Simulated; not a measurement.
Input:

Input:
```yaml
crystal:
  periodic: [false, false, false]
  atoms:
    - {symbol: Cs, position_ang: [-0.00000000, -0.00000000, -0.69879313]}
    - {symbol: Cl, position_ang: [0.00000000, 0.00000000, 2.26080130]}
basis:
  gaussian:
    orbitals: def2-TZVPD
hamiltonian:
  xc: {name: SVWN5}
output: {forces: true}
```

Q: What final total energy does it print?

A: -478.89890 Eh (SVWN5/def2-TZVPD). The basis has 78 functions.
